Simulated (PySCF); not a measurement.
An unknown is described by computed data only.

Formula: C3H6AlF3O.

* Valence photoelectron: vertical ionisation energy: 11.92 eV [ΔSCF B3LYP/def2-SVPD]
* Polarisability: 60.6 au [B3LYP/def2-SVPD]
* Dipole: 7.93 D [B3LYP/def2-SVPD]
* 13C NMR: chemical shifts (computed TMS as zero) by class: 243.0 (1 C), 33.3 (2 C) ppm [GIAO B3LYP/pcSseg-1 (pcSseg-2 on Al)]
* UV, first state: lowest singlet excitation: 5.12 eV (242 nm, f = 0.000) [TDDFT B3LYP/def2-SVPD]
* Triplet: lowest triplet excitation (Tamm–Dancoff): 4.65 eV [TDA B3LYP/def2-SVPD]
* NMR, other nuclei: isotropic shieldings of nuclei other than C and H, by class: -163 (1 O), 374 (3 F), 512 (1 Al) ppm [GIAO B3LYP/pcSseg-1 (pcSseg-2 on Al)]
* Rotational structure: rotational constants A, B, C: 2.584, 1.090, 1.001 GHz [PBE0-D3(BJ)/def2-SVP]
* 1H NMR: chemical shifts (computed TMS as zero) by class: 2.86 (6 H) ppm [GIAO B3LYP/pcSseg-1 (pcSseg-2 on Al)]
* UV, strongest line: among the 15 lowest singlet transitions: S14 at 8.66 eV (143 nm, f = 0.221) [TDDFT B3LYP/def2-SVPD]

Electronic properties: PySCF, gas phase, density fitting. Levels stand in brackets. Isolated species at its PBE0-D3(BJ)/def2-SVP geometry (one conformer only). NMR classes are plain means over equivalent atoms (diastereotopic ones count apart unless rotation or inversion swaps them), as if these changed places fast.

**Question.** What is the compound? Reason from the data.

**Answer.** 3 carbons fall into 2 classes; from least to most shielded: carbon bonded to 2 C and O (243.0 ppm), carbon bonded to C and 3 H (33.3 ppm, 2 C, up to 4.4 ppm apart in this geometry). All hydrogens form one class (2.86 ppm): hydrogen on carbon. The other shieldings belong to: -163 ppm, oxygen bonded to Al and C; 374 ppm, fluorine bonded to Al; 512 ppm, aluminium bonded to 3 F and O. By its constants the optimised geometry is an asymmetric top. Structure: Al(OCMe2)F3 (`CC(C)=[O]->[Al]([F])([F])[F]`). The assignments are read from this structure; whether some other isomer fits the data as well wasn't checked.

Wall-clock times with 14 atoms in the input: B3LYP/pcSseg-1 Al:pcSseg-2 NMR shielding, 26 s; PBE0-D3(BJ)/def2-SVP geometry optimisation, 83 s; TDDFT B3LYP/def2-SVPD, 6 min. They ran on one thread of Arm Neoverse V1. Each time covers all that its run computed. The hosts were shared with other jobs, which can slow a run.
